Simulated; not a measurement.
Q: Name a neutral molecule of C, O, S, Si and H with size of the dipole moment (ωB97M-V/def2-TZVPP) between 1.45 and 1.75 D and LUMO energy (PBE0/def2-TZVPP) between 0.10 and 0.40 eV (PBE0-D4/def2-TZVP geometry).

A: `CS[SiH](O)S` (1.60 D, 0.11 eV); `O[SiH]1CS1` (1.45 D, 0.17 eV); `S[SiH]1CCO1` (1.67 D, 0.12 eV); `C[SiH](O)CS` (1.58 D, 0.24 eV); `O[Si]1(S)CO1` (1.57 D, 0.13 eV). Other molecules can fit too; these were computed, each in one conformer that needn't be the lowest.

Wall time of a run on species here: PBE0-D4/def2-TZVP vibrational analysis, 98 s. It ran on 2 threads of Arm Neoverse V2. Shared host; development build.
